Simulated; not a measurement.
A set of 12 reactions (atomization), with CCSD(T)/CBS values in kJ/mol:

```json
{"reaction": "`C1=[N][AlH][CH2][Se]1` → Al• + 2 C• + 4 H• + N• + Se•", "ΔE": "3276.1"}
{"reaction": "`C[CH2][Cd][F]` → 2 C• + Cd (atom) + F• + 5 H•", "ΔE": "3023.4"}
{"reaction": "`BB(C)C` → 2 B• + 2 C• + 8 H•", "ΔE": "4428.9"}
{"reaction": "`B[O]`• → B• + 2 H• + O•", "ΔE": "1355.9"}
{"reaction": "`C[BH][AlH][F]` → Al• + B• + C• + F• + 5 H•", "ΔE": "3154.8"}
{"reaction": "`C[SiH]1CN1` → 2 C• + 7 H• + N• + Si•", "ΔE": "3975.3"}
{"reaction": "`O=[CH][Al]([OH])[SiH3]` → Al• + C• + 5 H• + 2 O• + Si•", "ΔE": "3499.8"}
{"reaction": "`CC[N](C)[Sn]([F])([F])[N](C)CC` → 6 C• + 2 F• + 16 H• + 2 N• + Sn•", "ΔE": "10287.1"}
{"reaction": "`CC(C)=N[SiH3]` → 3 C• + 9 H• + N• + Si•", "ΔE": "5252.6"}
{"reaction": "`C=C(N)CI` → 3 C• + 6 H• + I• + N•", "ΔE": "4157.8"}
{"reaction": "`[SH][Al]1[O]C[S]1` → Al• + C• + 3 H• + O• + 2 S•", "ΔE": "2919.0"}
{"reaction": "`C[SiH](F)CS` → 2 C• + F• + 7 H• + S• + Si•", "ΔE": "4399.7"}
```

Calculated with an electronic-structure code (gas phase, PBE0-D4/def2-TZVP geometries, no zero-point term in ΔE). CBS: MP2 limit from def2 TZ/QZ plus the TZ coupled-cluster correction, frozen cores. Small cases extrapolate CCSD(T) itself. DFT in def2-TZVPP. B3LYP here is the variant with VWN-RPA as its local correlation; programs differ in this. Open shells (•) are unrestricted, without spin–orbit coupling. Spin–orbit coupling would lower the free atoms: a little for Al, B, C, F, O, S, Si; clearly for Se; strongly for I, Sn. def2 core potentials past Kr. For Cd, I, Se, Sn outer-core shells are correlated without core-valence functions, so the limit isn't a true one: a few kJ/mol of doubt a bond, and 10 to 20 or more in all where bonds break to atoms. Scalar relativity is left out up to krypton. Each species was taken in one conformer, which may not be the lowest.

Q: Give the mean, mean absolute and largest difference (level minus CCSD(T)/CBS, kJ/mol) for: r2SCAN-D4, PBE0-D4, B3LYP-D4, ωB97X-V, ωB97M-V, PBE, r2SCAN, PBE0, HF/def2-TZVPP, MP2/def2-TZVPP, SCS-MP2/def2-TZVPP, CCSD(T)/def2-TZVPP, MP2/def2-QZVPP, SCS-MP2/def2-QZVPP. (Estimate.)

A: The calculation gave: 
| level | mean | mean absolute | largest |
| --- | --- | --- | --- |
| r2SCAN-D4 | 14.3 | 20.5 | 55.7 |
| PBE0-D4 | 8.9 | 20.2 | 54.3 |
| B3LYP-D4 | 1.1 | 21.8 | 48.3 |
| ωB97X-V | 13.9 | 14.7 | 31.2 |
| ωB97M-V | 11.8 | 14.7 | 41.0 |
| PBE | 59.0 | 59.0 | 117.0 |
| r2SCAN | 8.2 | 19.8 | -56.0 |
| PBE0 | -11.4 | 24.8 | -67.0 |
| HF/def2-TZVPP | -1125.7 | 1125.7 | -2932.0 |
| MP2/def2-TZVPP | -50.0 | 50.0 | -140.1 |
| SCS-MP2/def2-TZVPP | -66.3 | 66.3 | -183.3 |
| CCSD(T)/def2-TZVPP | -109.7 | 109.7 | -281.2 |
| MP2/def2-QZVPP | 15.4 | 20.2 | 50.0 |
| SCS-MP2/def2-QZVPP | 6.8 | 9.6 | 18.3 |

The largest T1 diagnostic in the set is 0.040, for `B[O]`• (customary mark 0.045).

CCSD(T)/CBS is a level of theory with its own doubt, and the functionals carry their triple-zeta basis error, so these figures describe this set and don't rank the functionals.

Wall times of runs on species here (4 to 27 atoms): PBE0-D4/def2-TZVPP single point (12 runs), 0.7 to 6.5 s each on 2 to 11 threads, plus one NVIDIA H100 GPU for one of the runs; r2SCAN-D4/def2-TZVPP single point (12 runs), 1.3 to 10 s each on 2 to 11 threads, plus one NVIDIA H100 GPU for one of the runs; wB97X-V/def2-TZVPP single point (12 runs), 1.7 to 16 s each on 2 to 11 threads, plus one NVIDIA H100 GPU for one of the runs; MP2/def2-QZVPP single point (11 runs), 6.5 to 42 s each on 2 to 11 threads, plus one NVIDIA H100 GPU for one of the runs; CCSD(T)/def2-QZVPP single point, 37 s on 2 threads; CCSD(T)/def2-TZVPP single point (12 runs), 3.8 s to 6.5 min each on 2 to 11 threads, plus one NVIDIA H100 GPU for one of the runs. They ran on various AMD EPYC, Arm Neoverse and Intel Xeon processors (where recorded). Some hosts were shared, so the times are rough. The program was a development build.
